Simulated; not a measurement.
Geometry (Å), basis 6-31G*:
```xyz
17

C      2.66833     0.64000    -0.50377
C      1.49615    -0.14885     0.07224
C      0.16099     0.46573    -0.34472
C     -1.06440    -0.18465     0.12773
O     -0.94125    -1.35799     0.61776
C     -2.38068     0.47285     0.06618
H      2.65924     1.67618    -0.16076
H      2.64795     0.64339    -1.59512
H      3.61174     0.19551    -0.19065
H      1.53937    -1.18640    -0.26229
H      1.55356    -0.16711     1.16287
H      0.05318     0.46419    -1.44495
H      0.08462     1.53058    -0.09116
H     -2.43942     1.15066    -0.78459
H     -2.47171     1.09150     0.96999
H     -3.20866    -0.23656     0.05249
H     -1.78216    -1.76848     0.89606
```

Output of a run of the program:

```
WARN dft: RAYON_NUM_THREADS=12 ignored (pool sized by the plan → 12); use --threads N
Functional definition: PBE0
integrals: 0.07 GiB planned
1513 factors; their error is unknown
0.17 GiB of the device are held for the grids
0.58 GiB of device memory are held for the factors and their scratch space
mean field: 0.41 GiB planned
mean field evaluation 1: about -7383.3493 eV, gradient 7.5e1 eV
mean field evaluation 2: about -7380.6853 eV, gradient 8.4e1 eV
mean field evaluation 4: about -7395.7055 eV, gradient 3.0e0 eV
mean field evaluation 8: about -7395.7190 eV, gradient 2.0e-2 eV
mean field evaluation 16: about -7395.6592 eV, gradient 4.5e-5 eV
mean field -7395.65924026 eV, -271.7854641216 hartree, gradient 4.5e-5 eV, S^2 0.000000; 0 other end points of the search recorded, 0 dependent functions left out
reference -7395.65925938 eV, -271.7854648242 hartree; 24, 24 occupied and 88, 88 virtual orbitals, 1513 factors
Total energy: -7395.65925938 eV, -271.7854648242 hartree
```

Q: Write an input that produces this run.

A: Several could match; the one computed here: 
Input:
```yaml
crystal:
  periodic: [false, false, false]
  atoms:
    - {symbol: C, position_ang: [2.66833323, 0.64000169, -0.50376979]}
    - {symbol: C, position_ang: [1.49614703, -0.14885321, 0.07224085]}
    - {symbol: C, position_ang: [0.16098951, 0.46573101, -0.34471914]}
    - {symbol: C, position_ang: [-1.06440459, -0.18465485, 0.12773369]}
    - {symbol: O, position_ang: [-0.94124666, -1.35798936, 0.61776455]}
    - {symbol: C, position_ang: [-2.38068428, 0.47285149, 0.06617746]}
    - {symbol: H, position_ang: [2.65923635, 1.67618312, -0.16075641]}
    - {symbol: H, position_ang: [2.64794578, 0.64338981, -1.59512356]}
    - {symbol: H, position_ang: [3.61173823, 0.19550606, -0.19064570]}
    - {symbol: H, position_ang: [1.53937031, -1.18639894, -0.26229280]}
    - {symbol: H, position_ang: [1.55355509, -0.16711335, 1.16287367]}
    - {symbol: H, position_ang: [0.05317962, 0.46418948, -1.44495238]}
    - {symbol: H, position_ang: [0.08462130, 1.53058405, -0.09115576]}
    - {symbol: H, position_ang: [-2.43942327, 1.15065539, -0.78458676]}
    - {symbol: H, position_ang: [-2.47171302, 1.09149905, 0.96999171]}
    - {symbol: H, position_ang: [-3.20865767, -0.23656138, 0.05249095]}
    - {symbol: H, position_ang: [-1.78216476, -1.76847534, 0.89606205]}
basis:
  gaussian:
    orbitals: 6-31G*
hamiltonian:
  xc: {name: PBE0}
total_charge: 1
```
